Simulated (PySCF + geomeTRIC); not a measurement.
Species: CH3OS, SMILES `[OH+]=CS` (charge 1, multiplicity 1).

### Question
Give a relaxed geometry from TPSSh-D3(BJ)/def2-TZVP in PySCF + geomeTRIC.

### Answer
Several could match; the one computed here: the end point of this relaxation (other conformers can exist; outside a Z-matrix the atoms follow the SMILES, hydrogens last).
Z-matrix (Å, degrees):
```
C
O 1 1.2809
H 2 0.9779 1 116.27
H 1 1.0896 2 113.19 3 179.99
S 1 1.6723 4 115.67 2 -180.00
H 5 1.3524 1 97.97 4 180.00
```
